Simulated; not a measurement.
All-electron atom: Pu LVIII in [Kr] 4d1. All-electron calculation, Dirac Kohn-Sham, exchange-only PBE, spin-unpolarised, spherical densities, finite nucleus; open shells fill j = l - 1/2 first; Fermi nuclear charge, rms radius 5.8948 fm. Program: a radial shooting solver on a logarithmic mesh with Libxc functionals.

Normalised radial functions P(r) = r R(r) (large component), r in bohr:

r,3d5/2
0.0006788,0.0000
0.0008561,0.0000
0.001088,0.0001
0.001384,0.0002
0.001759,0.0003
0.002218,0.0006
0.00282,0.0013
0.003585,0.0025
0.004521,0.0048
0.005747,0.0093
0.007306,0.0179
0.009287,0.0339
0.01171,0.0621
0.01489,0.1139
0.01893,0.2038
0.02387,0.3473
0.03035,0.5804
0.03858,0.9245
0.04904,1.3870
0.06185,1.9138
0.07862,2.4411
0.09995,2.7830
0.126,2.7686
0.1602,2.3268
0.2037,1.5813
0.259,0.8247
0.3266,0.3203
0.4151,0.0796
0.5278,0.0116
0.6656,0.0009
0.8461,0.0000

3d5/2: eigenvalue -6815.0 eV, 0 radial nodes, <r> = 0.134 bohr, 90 % of the charge inside 0.205 bohr.

Cost: the calculation behind this took 0.12 s (wall time) on one thread (processor not recorded).
